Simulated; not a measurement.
Species: the uranium ion U45+. Configuration: [Kr] 4d10 5s1 (not the ground configuration).

All-electron calculation, scalar-relativistic Kohn-Sham, r2SCAN, spin-polarised, spherical densities, finite nucleus; open shells are filled with parallel spins first (spin-orbit coupling, left out, can overturn this in heavy ions); meta-GGA in the generalised Kohn-Sham scheme; Fermi nuclear charge, rms radius 5.8571 fm. Program: a radial shooting solver on a logarithmic mesh with Libxc functionals.

Energy parts (hartree):
total: -26657.7634
kinetic: 31537.6299
electron-nucleus: -63839.1409
Hartree: 6030.5041
exchange-correlation: -386.7565

Orbitals (lengths in bohr, moments of r in powers of bohr; r(max) is where P^2 peaks; r(90%) holds 90 % of the orbital's charge):
orbital  occ.  eigenvalue (hartree)  <1/r>    r(max)  r(90%)
1s up       1             -4339.977  122.6  0.008129  0.0253
1s down     1             -4339.954  122.6  0.008129  0.0253
2s up       1             -874.2276  28.91   0.04831  0.0896
2s down     1             -874.2151  28.91   0.04831  0.0896
2p up       3             -739.3837  24.15   0.04127  0.0874
2p down     3             -739.3708  24.15   0.04127  0.0874
3s up       1             -276.7893  10.75    0.1363   0.215
3s down     1             -276.7718  10.75    0.1363   0.215
3p up       3             -239.0486  9.409    0.1389   0.225
3p down     3             -239.0299  9.410    0.1389   0.225
3d up       5             -206.6307  8.710    0.1136   0.211
3d down     5             -206.6117  8.710    0.1136   0.211
4s up       1             -118.9674  4.996    0.2944   0.429
4s down     1             -118.9216  4.996    0.2945   0.428
4p up       3             -105.5380  4.486    0.3105   0.456
4p down     3             -105.4906  4.487    0.3105   0.455
4d up       5             -92.69067  4.151    0.3072   0.466
4d down     5             -92.63446  4.154    0.3072   0.465
5s up       1             -64.69466  2.757    0.5439   0.741
5s down     0             -64.29716  2.771    0.5424   0.741
5p up       0             -58.92180  2.530    0.5774   0.785
5p down     0             -58.51893  2.531    0.5768   0.788
6s up       0             -40.14690  1.841    0.8665    1.12

The highest occupied level is 5s up at -1760.4 eV. Spin moment in Bohr magnetons: 1. The density falls to 0.001 e/bohr^3 at r = 1.09 bohr. The spin density at the nucleus is 12511 e/bohr^3 (1s 52, 2s 20, 3s 9, 4s 19, 5s 12410). The electron density at the nucleus is 6.77e+06 e/bohr^3 (large components only). Summed over all electrons, <r^2> = 2.835 bohr^2, which gives a Langevin (diamagnetic) susceptibility term of -2.25 x 10^-6 cm^3/mol.

Time and hardware: the run behind this needed 0.16 s of wall time on one thread (processor not recorded).
